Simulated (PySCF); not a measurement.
# Exercise with solution: oscillator strength and radiative lifetime

Al(F)3(OH2) (AlF₃H₂O), SMILES O.[F][Al]([F])[F] (of its parts, which are bonded in the computed structure), neutral, multiplicity 1.

Geometry optimised at PBE-D3(BJ)/def2-SVP.

TDDFT-LC-ωPBE/def2-SVPD (PySCF 2.14.0) puts the first singlet state with f over 0.02 at 9.58 eV (vertical), with the transition dipole (0.416, 0.387, 0.000) in atomic units.

Task: Find the oscillator strength, the wavelength and the radiative lifetime that this transition would have in vacuum if emission retraced absorption.

Result: 
|μ|² = 0.3228 au, so |μ| = 1.44 D. ΔE = 9.58/27.211 = 0.3521 hartree. f = (2/3) ΔE |μ|² = 0.076 (the program prints 0.076).
λ = 1239.84/9.58 = 129 nm; ν = 77268 cm⁻¹.
Einstein's coefficient A = 0.6670 ν² f s⁻¹ (ν in cm⁻¹) = 3.0e8 s⁻¹, so τ = 1/A = 3.3 ns. This state is S2; the lower singlet has f = 0.000. The figure is the radiative limit of this one transition; relaxation, internal conversion, crossing to triplets and a medium change what is measured.
